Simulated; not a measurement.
No62+, configuration [Kr] 4d4.

All-electron calculation, scalar-relativistic Kohn-Sham, PBE, spin-unpolarised, spherical densities, point nucleus. Program: a radial shooting solver on a logarithmic mesh with Libxc functionals.

Energy parts (hartree):
part                       energy
total                 -33435.9762
kinetic                42355.8502
electron-nucleus      -81257.0023
Hartree                 5884.4552
exchange-correlation    -419.2793

Orbitals (lengths in bohr, moments of r in powers of bohr; r(max) is where P^2 peaks; r(90%) holds 90 % of the orbital's charge):
orbital,occ.,eigenvalue (hartree),r(90%),r(max)
1s,2,-5664.406,0.0217,0.006595
2s,2,-1211.482,0.0763,0.04071
2p,6,-988.7350,0.0769,0.03611
3s,2,-410.5117,0.183,0.1157
3p,6,-349.5591,0.195,0.1212
3d,10,-306.9804,0.184,0.09938
4s,2,-191.2685,0.355,0.2469
4p,6,-169.1581,0.382,0.2646
4d,4,-152.2424,0.387,0.2603
4f,0,-138.4515,0.357,0.2117
5s,0,-109.8281,0.595,0.4422
5p,0,-99.79908,0.636,0.4736

The highest occupied level is 4d at -4142.7 eV. For comparison, the ionisation energy in NIST's Atomic Spectra Database is 4234 eV (theoretical). In exact Kohn-Sham theory the highest level is minus the ionisation energy, but local and semilocal functionals leave it too shallow, through self-interaction and a potential that decays too fast; potentials with the right tail come closer. Summed over all electrons, <r^2> = 1.295 bohr^2, which gives a Langevin (diamagnetic) susceptibility term of -1.03 x 10^-6 cm^3/mol.

Beside tabulated values, note that spin-unpolarised runs miss the spin-polarisation part of the exchange energy of open shells, and scalar-relativistic runs lack spin-orbit coupling.

Timing: the calculation behind this took 0.13 s of wall time on one thread (processor not recorded).
